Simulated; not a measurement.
The numbers below are computed, except where a source is named.
Species: the caesium ion Cs3+. Configuration: [Kr] 4d10 5s2 5p2 6s2 (not the ground configuration).

Level of theory: Dirac Kohn-Sham, PBE, spin-unpolarised, spherical densities, point nucleus; open shells fill j = l - 1/2 first (a radial shooting solver on a logarithmic mesh with Libxc functionals).

Energy parts (eV):
| part | energy |
|---|---|
| total | -211881.12 |
| kinetic | 225666.23 |
| electron-nucleus | -513239.09 |
| Hartree | 80897.13 |
| exchange-correlation | -5205.40 |

Orbitals (lengths in bohr, moments of r in powers of bohr; <r^-3> diverges for s and p1/2; r(90%) holds 90 % of the orbital's charge):
| orbital | occ. | eigenvalue (eV) | <r^4> | <r^-3> | <r^2> | r(90%) | small-component weight |
|---|---|---|---|---|---|---|---|
| 1s1/2 | 2 | -35813.12 | 2.245e-06 | - | 0.0009249 | 0.0470 | 4.12e-02 |
| 2s1/2 | 2 | -5649.846 | 0.0003768 | - | 0.01477 | 0.173 | 8.87e-03 |
| 2p1/2 | 2 | -5317.442 | 0.0002392 | - | 0.01089 | 0.154 | 8.90e-03 |
| 2p3/2 | 4 | -4965.141 | 0.0002913 | 5924 | 0.01216 | 0.162 | 8.41e-03 |
| 3s1/2 | 2 | -1206.577 | 0.01583 | - | 0.1021 | 0.439 | 2.66e-03 |
| 3p1/2 | 2 | -1067.772 | 0.01495 | - | 0.09684 | 0.434 | 2.60e-03 |
| 3p3/2 | 4 | -1000.244 | 0.01738 | 1163 | 0.1047 | 0.450 | 2.47e-03 |
| 3d3/2 | 4 | -756.4662 | 0.01379 | 188.0 | 0.08706 | 0.426 | 2.35e-03 |
| 3d5/2 | 6 | -742.1291 | 0.01445 | 172.7 | 0.08932 | 0.431 | 2.31e-03 |
| 4s1/2 | 2 | -259.8680 | 0.4321 | - | 0.5438 | 0.999 | 7.90e-04 |
| 4p1/2 | 2 | -210.0171 | 0.5222 | - | 0.5891 | 1.05 | 7.27e-04 |
| 4p3/2 | 4 | -196.2021 | 0.6051 | 238.5 | 0.6342 | 1.09 | 6.85e-04 |
| 4d3/2 | 4 | -115.0430 | 1.026 | 30.91 | 0.7905 | 1.24 | 5.46e-04 |
| 4d5/2 | 6 | -112.7328 | 1.076 | 28.16 | 0.8094 | 1.26 | 5.36e-04 |
| 5s1/2 | 2 | -61.5200 | 12.57 | - | 2.958 | 2.32 | 1.83e-04 |
| 5p1/2 | 2 | -47.7500 | 19.43 | - | 3.640 | 2.59 | 1.51e-04 |
| 5p3/2 | 0 | -45.5163 | 22.28 | 38.69 | 3.901 | 2.68 | 1.42e-04 |
| 6s1/2 | 2 | -22.6561 | 236.0 | - | 13.14 | 4.81 | 5.26e-05 |

The highest occupied level is 6s1/2 at -22.656 eV. The configuration is held as typed, so some empty levels lie below it. Summed over all electrons, <r^2> = 54.11 bohr^2, which gives a Langevin (diamagnetic) susceptibility term of -42.9 x 10^-6 cm^3/mol.

Run on one thread of a shared host, so times are rough (Intel(R) Xeon(R) Platinum 8375C CPU @ 2.90GHz): 0.15 s of CPU time, 0.15 s wall, 14 iterations on 2546 mesh points.
